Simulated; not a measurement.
Results of a calculation; reference values are marked as such.
Problem. Np44+, configuration [Kr] 4d10 4f3. Code: a radial shooting solver on a logarithmic mesh with Libxc functionals. Model: non-relativistic Kohn-Sham, PBE, spin-polarised, spherical densities, point nucleus; open shells are filled with parallel spins first (spin-orbit coupling, left out, can overturn this in heavy ions); relativity is left out, which matters for an element this heavy. Some entries of the table are withheld. Estimate them.

| orbital | occ. | eigenvalue (eV) | <r^2> (bohr^2) |
|---|---|---|---|
| 1s down | 1 | -104629.3 | 0.0003531 |
| 1s up | 1 | -104629.3 | 0.0003531 |
| 2s up | 1 | -19747.82 | 0.005418 |
| 2s down | 1 | -19747.38 | 0.005417 |
| 2p up | 3 | -19173.14 | 0.003977 |
| 2p down | 3 | -19172.88 | 0.003976 |
| 3s up | 1 | -6370.326 | 0.03208 |
| 3s down | 1 | -6363.146 | 0.03205 |
| 3p up | 3 | -6094.225 | 0.02921 |
| 3p down | 3 | -6087.771 | 0.02918 |
| 3d up | 5 | -5581.100 | 0.02206 |
| 3d down | 5 | -5576.576 | 0.02202 |
| 4s up | 1 | -2797.144 | (1) |
| 4s down | 1 | -2791.199 | (2) |
| 4p up | 3 | -2669.267 | 0.1261 |
| 4p down | 3 | -2663.194 | 0.1264 |
| 4d up | 5 | -2436.324 | 0.1192 |
| 4d down | 5 | -2429.740 | 0.1195 |
| 4f up | 3 | (3) | 0.09891 |
| 4f down | 0 | (4) | 0.09929 |

Solution. 
(1) 4s up <r^2> (bohr^2): 0.1281
(2) 4s down <r^2> (bohr^2): 0.1283
(3) 4f up eigenvalue (eV): -2134.814
(4) 4f down eigenvalue (eV): -2126.561

Time and hardware: the calculation behind this took 0.17 s (wall time) on one thread (processor not recorded).
